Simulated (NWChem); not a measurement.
System: B₂H₆; SMILES of its parts B.B

Output (shortened):

```
             Northwest Computational Chemistry Package (NWChem) 7.3.0
             --------------------------------------------------------

                             Geometry "geometry" -> ""
                             -------------------------

 Output coordinates in angstroms (scale by  1.889725989 to convert to a.u.)

  No.       Tag          Charge          X              Y              Z
 ---- ---------------- ---------- -------------- -------------- --------------
    1 B                    5.0000     0.00000000     0.88451400     0.00000000
    2 B                    5.0000     0.00000000    -0.88451400     0.00000000
    3 H                    1.0000     0.00000000     0.00000000     0.97576900
    4 H                    1.0000     1.04085200     1.46276600     0.00000000
    5 H                    1.0000    -1.04085200     1.46276600     0.00000000
    6 H                    1.0000     0.00000000     0.00000000    -0.97576900
    7 H                    1.0000     1.04085200    -1.46276600     0.00000000
    8 H                    1.0000    -1.04085200    -1.46276600     0.00000000

 Effective nuclear repulsion energy (a.u.)      32.0327368662

                                 NWChem DFT Module
                                 -----------------

 Summary of "ao basis" -> "ao basis" (spherical)
 ------------------------------------------------------------------------------
       Tag                 Description            Shells   Functions and Types
 ---------------- ------------------------------  ------  ---------------------
 B                          def2-svp                 6       14   3s2p1d
 H                          def2-svp                 3        5   2s1p

            General Information
            -------------------
          SCF calculation type: DFT
          Wavefunction type:  closed shell.
          No. of atoms     :     8
          No. of electrons :    16
           Alpha electrons :     8
            Beta electrons :     8
          Charge           :     0
          Spin multiplicity:     1
          Use of symmetry is: off; symmetry adaption is: off
          Maximum number of iterations: 150
          AO basis - number of functions:    58
                     number of shells:    30
          Convergence on energy requested:  1.00D-06
          Convergence on density requested:  1.00D-05
          Convergence on gradient requested:  5.00D-04

              XC Information
              --------------
                    Becke 1988 Exchange Functional  1.000
              Lee-Yang-Parr Correlation Functional  1.000

             Grid Information
             ----------------
          Grid used for XC integration:  medium
          Radial quadrature: Mura-Knowles
          Angular quadrature: Lebedev.
          Tag              B.-S. Rad. Rad. Pts. Rad. Cut. Ang. Pts.
          ---              ---------- --------- --------- ---------
          B                   0.85       49           8.0       434
          H                   0.35       45          10.0       434
          Grid pruning is: on
          Number of quadrature shells:   368
          Spatial weights used:  Erf1

      Superposition of Atomic Density Guess
      -------------------------------------

 Sum of atomic energies:         -52.00366338

      Non-variational initial energy
      ------------------------------

 Total energy =     -53.300119
 1-e energy   =    -130.318456
 2-e energy   =      44.985601
 HOMO         =      -0.387110
 LUMO         =      -0.008829

   convergence    iter        energy       DeltaE   RMS-Dens  Diis-err
 ---------------- ----- ----------------- --------- --------- ---------
 d= 0,ls=0.0,diis     1    -53.1497837887 -8.52D+01  7.92D-03  1.30D-01
 d= 0,ls=0.0,diis     2    -53.1690708946 -1.93D-02  3.82D-03  2.19D-02
 d= 0,ls=0.0,diis     3    -53.1718810321 -2.81D-03  1.50D-03  8.87D-03
 d= 0,ls=0.0,diis     4    -53.1735134063 -1.63D-03  5.35D-05  7.69D-06
 d= 0,ls=0.0,diis     5    -53.1735149478 -1.54D-06  6.16D-06  9.12D-08
 d= 0,ls=0.0,diis     6    -53.1735149636 -1.58D-08  1.80D-06  4.95D-09

         Total DFT energy =      -53.173514963553
      One electron energy =     -132.118431679207
           Coulomb energy =       57.166049544290
    Exchange-Corr. energy =      -10.253869694885
 Nuclear repulsion energy =       32.032736866249

 Numeric. integr. density =       16.000003156079

                       DFT Final Molecular Orbital Analysis
                       ------------------------------------

 Vector    6  Occ=2.000000D+00  E=-3.370430D-01
              MO Center= -6.0D-09, -9.6D-08, -3.3D-11, r^2= 2.8D+00
   Bfn.  Coefficient  Atom+Function         Bfn.  Coefficient  Atom+Function
  ----- ------------  ---------------      ----- ------------  ---------------
     4      0.308224  1 B  px                18      0.308224  2 B  px
    34     -0.205469  4 H  s                 39      0.205469  5 H  s
    49     -0.205469  7 H  s                 54      0.205469  8 H  s
     7     -0.115015  1 B  px                21     -0.115015  2 B  px
    35     -0.059617  4 H  s                 40      0.059617  5 H  s

 Vector    7  Occ=2.000000D+00  E=-3.261006D-01
              MO Center=  5.3D-09,  7.3D-08, -9.1D-10, r^2= 3.0D+00
   Bfn.  Coefficient  Atom+Function         Bfn.  Coefficient  Atom+Function
  ----- ------------  ---------------      ----- ------------  ---------------
     5      0.311500  1 B  py                19     -0.311500  2 B  py
    34     -0.193662  4 H  s                 39     -0.193662  5 H  s
    49     -0.193662  7 H  s                 54     -0.193662  8 H  s
    29      0.143499  3 H  s                 44      0.143499  6 H  s
     3     -0.101533  1 B  s                 17     -0.101533  2 B  s

 Vector    8  Occ=2.000000D+00  E=-2.820718D-01
              MO Center=  1.2D-09,  9.6D-08,  2.9D-11, r^2= 3.2D+00
   Bfn.  Coefficient  Atom+Function         Bfn.  Coefficient  Atom+Function
  ----- ------------  ---------------      ----- ------------  ---------------
     4      0.299885  1 B  px                18     -0.299885  2 B  px
    34     -0.243338  4 H  s                 39      0.243338  5 H  s
    49      0.243338  7 H  s                 54     -0.243338  8 H  s
    35     -0.148094  4 H  s                 40      0.148094  5 H  s
    50      0.148094  7 H  s                 55     -0.148094  8 H  s

 Vector    9  Occ=0.000000D+00  E=-6.353291D-02
              MO Center= -5.6D-12, -3.6D-09,  1.8D-10, r^2= 3.0D+00
   Bfn.  Coefficient  Atom+Function         Bfn.  Coefficient  Atom+Function
  ----- ------------  ---------------      ----- ------------  ---------------
     9      0.552570  1 B  pz                23     -0.552570  2 B  pz
     6     -0.454179  1 B  pz                20      0.454179  2 B  pz
    32      0.026180  3 H  py                47     -0.026180  6 H  py

 Vector   10  Occ=0.000000D+00  E= 3.898394D-02
              MO Center= -8.0D-11, -2.5D-08,  2.1D-09, r^2= 3.8D+00
   Bfn.  Coefficient  Atom+Function         Bfn.  Coefficient  Atom+Function
  ----- ------------  ---------------      ----- ------------  ---------------
    30      1.336841  3 H  s                 45      1.336841  6 H  s
     8      0.770466  1 B  py                22     -0.770466  2 B  py
    35     -0.432937  4 H  s                 40     -0.432937  5 H  s
    50     -0.432937  7 H  s                 55     -0.432937  8 H  s
     5     -0.252434  1 B  py                19      0.252434  2 B  py

 Vector   11  Occ=0.000000D+00  E= 1.046580D-01
              MO Center= -6.3D-09, -2.0D-09, -1.0D-10, r^2= 4.9D+00
   Bfn.  Coefficient  Atom+Function         Bfn.  Coefficient  Atom+Function
  ----- ------------  ---------------      ----- ------------  ---------------
    35      1.288533  4 H  s                 40     -1.288533  5 H  s
    50      1.288533  7 H  s                 55     -1.288533  8 H  s
     7     -1.110277  1 B  px                21     -1.110277  2 B  px
     4      0.281128  1 B  px                18      0.281128  2 B  px
    34      0.133763  4 H  s                 39     -0.133763  5 H  s

     Multipole analysis of the density
     ---------------------------------

     L   x y z        total         alpha         beta         nuclear
     -   - - -        -----         -----         ----         -------
     0   0 0 0     -0.000000     -8.000000     -8.000000     16.000000

     1   1 0 0      0.000000      0.000000      0.000000      0.000000
     1   0 1 0      0.000000      0.000000      0.000000      0.000000
     1   0 0 1     -0.000000     -0.000000     -0.000000      0.000000

     2   2 0 0    -13.065374    -14.270276    -14.270276     15.475177
     2   1 1 0     -0.000000     -0.000000     -0.000000      0.000000
     2   1 0 1      0.000000      0.000000      0.000000      0.000000
     2   0 2 0    -13.935381    -36.218971    -36.218971     58.502560
     2   0 1 1     -0.000000     -0.000000     -0.000000      0.000000
     2   0 0 2    -10.921241     -8.860721     -8.860721      6.800200

[...]

                         DFT ENERGY GRADIENTS

    atom               coordinates                        gradient
                 x          y          z           x          y          z
   1 B       0.000000   1.671489   0.000000   -0.000000  -0.000699   0.000000
   2 B       0.000000  -1.671489   0.000000   -0.000000   0.000699  -0.000000
   3 H       0.000000   0.000000   1.843936    0.000000  -0.000000  -0.006475
   4 H       1.966925   2.764227   0.000000   -0.006981  -0.004137  -0.000000
   5 H      -1.966925   2.764227   0.000000    0.006981  -0.004137   0.000000
   6 H       0.000000   0.000000  -1.843936    0.000000  -0.000000   0.006475
   7 H       1.966925  -2.764227   0.000000   -0.006981   0.004137   0.000000
   8 H      -1.966925  -2.764227   0.000000    0.006981   0.004137   0.000000
```

Level: BLYP/def2-SVP. Structure relaxed at the B3LYP/6-31G* (spherical d) level.

Question: Write an input that gives this output.

Answer: One answer among several that fit: the input that was run:
```
start job
memory heap 200 mb stack 900 mb global 1100 mb
geometry units angstroms noautosym nocenter noautoz
  B      0.000000     0.884514     0.000000
  B      0.000000    -0.884514     0.000000
  H      0.000000     0.000000     0.975769
  H      1.040852     1.462766     0.000000
  H     -1.040852     1.462766     0.000000
  H      0.000000     0.000000    -0.975769
  H      1.040852    -1.462766     0.000000
  H     -1.040852    -1.462766     0.000000
end
basis spherical
  * library def2-svp
end
dft
  xc becke88 lyp
  iterations 150
end
task dft gradient
```
